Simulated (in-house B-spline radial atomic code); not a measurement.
# Lr IX (Lr8+): [He] 2s2 (2p1/2)2 (2p3/2)3 3s2 3p6 3d10 4s2 4p6 4d10 4f14 5s2 5p6 5d10 5f10 6s2 6p6 (with a hole in an inner shell)

Level of theory: Dirac-Hartree-Fock, average of the jj configuration, Fermi nucleus of rms radius 5.94651 fm; calculated with a radial B-spline atomic code at the basis-set limit.

Z_r = [3n² - l(l+1)]/(2<r>); Z_e = n√(-2ε); the last column is Slater's effective charge. Values are occupation-weighted means over j. An effective charge above Z reflects the relativistic contraction of the inner shells.

```tsv
shell	electrons	ε (eV)	<r> (bohr)	Z_r	Z_e	Slater
1s	2	-154810	0.01143	131.26	106.67	102.70
2s	2	-30776	0.0469	127.93	95.12	99.20
2p	5	-25743	0.04441	112.59	87.00	99.20
3s	2	-8292.1	0.1225	110.18	74.06	92.60
3p	6	-6746.5	0.1279	97.70	66.80	92.60
3d	10	-5332.1	0.119	88.23	59.39	82.85
4s	2	-2408.1	0.2632	91.18	53.22	76.25
4p	6	-1888.3	0.2849	80.74	47.12	76.25
4d	10	-1353.7	0.2963	70.87	39.90	64.85
4f	14	-865.34	0.2845	63.26	31.90	53.45
5s	2	-687.42	0.5318	70.51	35.54	46.35
5p	6	-512.45	0.5954	61.30	30.69	46.35
5d	10	-320.76	0.6821	50.58	24.28	32.85
6s	2	-204.59	1.1	49.08	23.27	17.75
6p	6	-151.35	1.284	41.27	20.01	17.75
5f	10	-151.22	0.8427	37.38	16.67	22.85
```

The least bound orbital is 6p3/2 at -142 eV, and it is also the most diffuse (<r> = 1.342 bohr). The part-filled 2p shell lies below the filled 6p shell in orbital energy.

For the 1s electron the small component carries 16.7 % of the norm, the zero-frequency Breit interaction raises the level by 753.3 eV, self-energy by 565.3 eV, and vacuum polarisation lowers it by 169.2 eV.

The run behind this needed 1.3 s of wall time on one thread (processor not recorded).
